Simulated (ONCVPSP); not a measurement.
# thorium, ONCV: configuration errors across variants

- Element: thorium (Th)
- Generator: ONCVPSP 4.0.1
- Type: optimised norm-conserving Vanderbilt (ONCV)
- Functional: LDA (Perdew-Wang 92)
- Relativity: fully relativistic
- Frozen core: [Xe] 4f14 5d10
- Valence charge: 12
- Reference configuration: 6s2 6p6 6d2 7s2
- Partial waves: 6s+7s: rc 2.80 bohr, ncon 3, nbas 8, qcut 4 1/bohr, 3 projectors, debl 1.7 Ha; 6p: rc 2.20 bohr, ncon 4, nbas 8, qcut 4.2 1/bohr, 2 projectors, debl 2 Ha; 6d: rc 2.60 bohr, ncon 3, nbas 7, qcut 4.1 1/bohr, 2 projectors, debl 2.4 Ha; f scattering state at 0.07 Ha: rc 2.75 bohr, ncon 3, nbas 7, qcut 3.6 1/bohr, 2 projectors, debl 3.5 Ha
- Local potential: polynomial inside 2.00 bohr (lpopt 3, dvloc0 0 Ha)
- Core correction: Teter function, fcfact 1.75, rcfact 1.5

Open shells are filled in proportion to 2j + 1.

In the f channel the program set the typed energies aside and used -0.131, 3.369 Ha (j = l + 1/2; the other j can differ).

All-electron excitation energies from the reference (eV): (1) 6s2 6p6 6d2 7s1 7.086; (2) 6s2 6p6 6d2 7s0 19.548; (3) 6s2 6p6 6d1 7s0 38.531; (4) 6s2 6p6 6d3 7s1 1.458.

A true bound ghost makes a file unfit for plane-wave use even where its test errors are small: the radial tests pick states by their node count and pass the ghost by.

Errors AE − PS in meV (a dash: test not solved or not reliable):

| change | (1) | (2) | (3) | (4) | bound ghosts | GHOST(+) flags above zero |
| --- | --- | --- | --- | --- | --- | --- |
| base | -2.4 | -15 | -7.5 | -7.5 | f7/2, f5/2 | s, f7/2, f5/2 |
| core correction Teter function, fcfact 1.75, rcfact 1 | -2.0 | -13 | -3.7 | -6.1 | f7/2, f5/2 | s, f7/2, f5/2 |
| core correction Teter function, fcfact 1.75, rcfact 1.08 | -2.1 | -13 | -3.8 | -6.2 | f7/2, f5/2 | s, f7/2, f5/2 |
| core correction Teter function, fcfact 1.75, rcfact 1.24 | -2.1 | -14 | -4.1 | -6.5 | f7/2, f5/2 | s, f7/2, f5/2 |
| core correction Teter function, fcfact 1.75, rcfact 1.36 | -2.2 | -14 | -4.8 | -6.9 | f7/2, f5/2 | s, f7/2, f5/2 |
| core correction Teter function, fcfact 1.75, rcfact 1.46 | -2.3 | -15 | -6.4 | -7.3 | f7/2, f5/2 | s, f7/2, f5/2 |
| core correction Teter function, fcfact 1.75, rcfact 1.62 | -2.6 | -16 | -14 | -8.3 | f7/2, f5/2 | s, f7/2, f5/2 |
| core correction Teter function, fcfact 1.75, rcfact 1.72 | -2.9 | -19 | -26 | -9.1 | f7/2, f5/2 | s, f7/2, f5/2 |
| core correction Teter function, fcfact 1.75, rcfact 1.92 | -4.7 | -32 | -81 | -11 | f7/2, f5/2 | s, f7/2, f5/2 |

Q: Give the same row for: core correction Teter function, fcfact 1.75, rcfact 2.06.

A: -7.9, -55, -155, -12; bound ghosts: f7/2, f5/2; GHOST(+) flags above zero: s, f7/2, f5/2.

Time and hardware: 8 timed runs behind this needed 10 to 11 s of wall time each (median 10 s), on one thread (processor not recorded).
